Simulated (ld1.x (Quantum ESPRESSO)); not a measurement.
PBE RRKJ dataset for cadmium (Cd), fully relativistic all-electron reference.

ld1.x (Quantum ESPRESSO) 7.5 input, shortened:

```
&input
   title='Cd', zed=48., rel=2, dft='PBE', iswitch=3,
   config='[Kr] 4d10 5s2 5p0', rel_dist='average'
 /
 &inputp
   pseudotype=2, tm=.false., lloc=0,
   nlcc=.true., new_core_ps=.true., rcore=0.75
 /
3
4P  2  1   6.00   0.00  0.90  0.90  0.0
4D  3  2  10.00   0.00  1.40  1.40  0.0
4S  1  0   2.00   0.00  1.35  1.35  0.0
 &test
   configts(1)='4s2 4p6 4d10 5s2 5p0'
 /
```

Open shells are filled in proportion to 2j + 1 (rel_dist='average').

Occupied shells without a wave of their own: 5s. They enter only through the test configuration that unscreens the potential, and ld1.x also counts them in the model core charge.

All-electron outer shells of the reference configuration (PBE, scalar-relativistic, ld1.x):

```csv
shell,level (eV),outermost node (bohr),outermost maximum (bohr)
3p,-601.27,0.14,0.32
3d,-393.64,–,0.27
4s,-105.92,0.43,0.79
4p,-66.97,0.43,0.84
4d,-11.73,0.42,0.98
5s,-5.66,1.07,2.35
5p,-1.18,1.20,3.33
```

**Question.** Does this generation succeed?

**Answer.** No. ld1.x (Quantum ESPRESSO) 7.5 stopped with "compute_phi: phi has nodes before r_c": the RRKJ expansion in Bessel functions gave a pseudo-wave with a node inside its radius. Before that it printed "This function has    1 nodes for 0 < r <    0.908".

The run behind this lasted 0.16 s of wall time on one thread (processor not recorded).
